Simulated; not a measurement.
The structure below was handed to an optimiser as a first guess. GeCl(OH)3, start shape: seesaw, trans Cl/O.

```xyz
8

Ge    -0.3601    -0.4334     0.2324
Cl    -0.3601    -0.4334     2.3770
O     -0.3601    -0.4334    -1.5645
H      0.5190    -0.4334    -1.9744
O      1.4367    -0.4334     0.2324
H      1.8467    -0.4334     1.1115
O     -1.2585     1.1227     0.2324
H     -1.4635     1.4777    -0.6467
```
Charge 0, spin multiplicity 1.

Task: Does this structure survive relaxation with PBE0/def2-TZVP, restricted as run, and what comes out?

Result: After 22 energy evaluations the energy has fallen by 48.2 kcal/mol and the intended bonds are there, in a shape that is tetrahedral. The end point (C1): minimum.

Final distances Ge1–Cl2 2.131 Å, Ge1–O3 1.750 Å, Ge1–O5 1.756 Å, Ge1–O7 1.748 Å; angles at Ge1 106, 107, 107, 108, 114, 115°.

Bonds are judged by distance (1.2 times the sum of covalent radii, 1.32 for bridging hydrogen, 1.5 where pieces are held stiffly; atoms across a flat four-ring of two O, N, S or halogen bridges, and doubly bridged s-block atoms, are not joined).
